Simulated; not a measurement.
The numbers below are computed, except where a source is named.
The uranium ion U89+, 3 electrons, occupied as [He] 2s1. Code: a radial shooting solver on a logarithmic mesh with Libxc functionals. Model: scalar-relativistic Kohn-Sham, BLYP, spin-polarised, spherical densities, finite nucleus; open shells are filled with parallel spins first (spin-orbit coupling, left out, can overturn this in heavy ions); Fermi nuclear charge, rms radius 5.8571 fm.

Normalised radial functions P(r) = r R(r), r in bohr:

```
   r/bohr * 1s up, o 2s up, + 2s down (the largest magnitude, 7.5, reaches the edge; | marks zero, & curves that meet)
 0.001151                             |    &      *
 0.001384                             |    &       *
 0.001663                             |     &        *
 0.001999                             |      &         *
 0.002422                             |      &           *
 0.002911                             |       &           *
   0.0035                             |       &             *
 0.004207                             |        &              *
 0.005056                             |        &               *
 0.006127                             |        &                *
 0.007364                             |       &                  *
 0.008852                             |      &                   *
  0.01064                             |     &                   *
  0.01289                             |   &                    *
   0.0155                             |&                    *
  0.01863                           & |                  *
  0.02239                       &     |               *
  0.02691                    &        |           *
  0.03261                &            |       *
   0.0392              &              |    *
  0.04712             &               |  *
  0.05664              &              |*
  0.06808                &            |*
  0.08249                    &        *
  0.09915                       &     *
   0.1192                          &  *
   0.1433                            &*
   0.1722                            +&
```

1s up: eigenvalue -128866 eV, 0 radial nodes, <r> = 0.0136 bohr, 90 % of the charge inside 0.0252 bohr. 2s up: eigenvalue -32762 eV, 1 radial node at r = 0.0166 bohr, <r> = 0.0552 bohr, 90 % of the charge inside 0.0858 bohr. 2s down (empty): eigenvalue -32629 eV, 1 radial node at r = 0.0166 bohr, <r> = 0.0552 bohr, 90 % of the charge inside 0.0859 bohr.

Cost: the calculation behind this needed 0.05 s (wall time) on one thread (processor not recorded).
